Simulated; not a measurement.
Species: Am+. Configuration: [Rn] 5f7 7s1. Method: Dirac Kohn-Sham, PBE, spin-unpolarised, spherical densities, finite nucleus; open shells fill j = l - 1/2 first; Fermi nuclear charge, rms radius 5.9048 fm; computed with a radial shooting solver on a logarithmic mesh with Libxc functionals.

Unscreened Slater integrals over Kohn-Sham orbitals (eV). Large and small components are both included.

integral           value
F0(5f7/2,5f7/2)   18.145
F2(5f7/2,5f7/2)   8.7138
F4(5f7/2,5f7/2)   5.5969
F6(5f7/2,5f7/2)   4.0770
F0(5f7/2,7s1/2)   8.2233
G3(5f7/2,7s1/2)  0.61494
F0(5f7/2,5f5/2)   18.489
F2(5f7/2,5f5/2)   8.9024
F4(5f7/2,5f5/2)   5.7254
G2(5f7/2,5f5/2)   8.8909
G4(5f7/2,5f5/2)   5.7196
G6(5f7/2,5f5/2)   4.1694
F0(5f7/2,6p3/2)   14.916
F2(5f7/2,6p3/2)   6.6150
G2(5f7/2,6p3/2)   4.6197
G4(5f7/2,6p3/2)   3.3353
F0(7s1/2,7s1/2)   6.5639
F0(7s1/2,5f5/2)   8.2569
G3(7s1/2,5f5/2)  0.56077
F0(7s1/2,6p3/2)   7.9991
G1(7s1/2,6p3/2)  0.98786
F0(5f5/2,5f5/2)   18.848
F2(5f5/2,5f5/2)   9.1086
F4(5f5/2,5f5/2)   5.8676
F0(5f5/2,6p3/2)   15.097
F2(5f5/2,6p3/2)   6.5966
G2(5f5/2,6p3/2)   4.4676
G4(5f5/2,6p3/2)   3.2482
F0(6p3/2,6p3/2)   13.465
F2(6p3/2,6p3/2)   7.3311

The run behind this took 0.18 s (wall time) on one thread of Arm Neoverse V2. The host was shared with other jobs.
